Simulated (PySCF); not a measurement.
Compound: C5H12Si.
Geometry (PBE0-D3(BJ)/def2-SVP, Å), atoms numbered from 1 in this order:
```xyz
18
C5H12Si angstrom
C     -2.601   -0.548   -0.171
C     -1.183   -0.540   -0.655
C     -0.233    0.301   -0.214
C     -0.537    1.343    0.832
C      1.179    0.235   -0.721
Si     2.329   -0.668    0.485
H     -3.080    0.440   -0.281
H     -2.669   -0.809    0.900
H     -3.213   -1.274   -0.723
H     -0.906   -1.274   -1.421
H     -1.177    2.141    0.418
H      0.376    1.820    1.214
H     -1.078    0.917    1.692
H      1.586    1.247   -0.891
H      1.231   -0.299   -1.684
H      3.737   -0.660   -0.024
H      2.313   -0.009    1.828
H      1.882   -2.085    0.646
```

All values: CAM-B3LYP/def2-SVPD (PySCF, non-relativistic), on one gas-phase PBE0-D3(BJ)/def2-SVP geometry that isn't relaxed in the solvent. The solvent is an IEF-PCM continuum (Bondi radii, 1.10 Å for H, scaled by 1.2), and excitations are vertical TDDFT with non-equilibrium linear response and a frozen core. Specific hydrogen bonds and non-electrostatic terms are outside this model.

Gas-phase singlets (H = HOMO, L = LUMO):

```csv
state,E (eV),λ (nm),f,leading configurations
S1,6.090,204,0.038,H→L 87%
S2,6.388,194,0.342,H→L+1 94%
S3,6.805,182,0.011,"H→L+3 45%, H→L+2 34%"
S4,7.064,176,0.021,"H→L+4 42%, H→L+3 37%"
S5,7.158,173,0.042,"H→L+2 40%, H→L+4 28%"
```

**Question.** What are the lowest 5 singlets in chloroform (ε = 4.711)?

**Answer.** 
| state | E (eV) | λ (nm) | f | leading configurations | change by rank (eV) |
| --- | --- | --- | --- | --- | --- |
| S1 | 6.070 | 204 | 0.119 | H→L 82%, H→L+2 13% | -0.020 |
| S2 | 6.267 | 198 | 0.359 | H→L+1 92% | -0.121 |
| S3 | 6.845 | 181 | 0.015 | H→L+3 55%, H→L+2 21% | +0.040 |
| S4 | 7.050 | 176 | 0.045 | H→L+3 39%, H→L+2 32% | -0.014 |
| S5 | 7.156 | 173 | 0.022 | H→L+4 59%, H→L+2 21% | -0.002 |

**Question.** How do the frontier levels move from gas to chloroform?

**Answer.** 
| orbital | gas (eV) | solvent (eV) | change (eV) |
| --- | --- | --- | --- |
| LUMO+2 | 1.69 | 1.74 | +0.05 |
| LUMO+1 | 1.39 | 1.46 | +0.07 |
| LUMO | 1.12 | 1.22 | +0.10 |
| HOMO | -7.74 | -7.66 | +0.08 |
| HOMO-1 | -10.61 | -10.51 | +0.10 |
| HOMO-2 | -10.71 | -10.66 | +0.05 |
| HOMO-3 | -10.82 | -10.76 | +0.06 |

The HOMO–LUMO gap goes from 8.86 to 8.88 eV.

Time: 79 s wall; peak memory 1.2 GiB. Hardware: one thread, Intel Xeon at 2.50 GHz (x86_64), on a shared host. This is the whole response run at CAM-B3LYP/def2-SVPD in chloroform, SCF included.
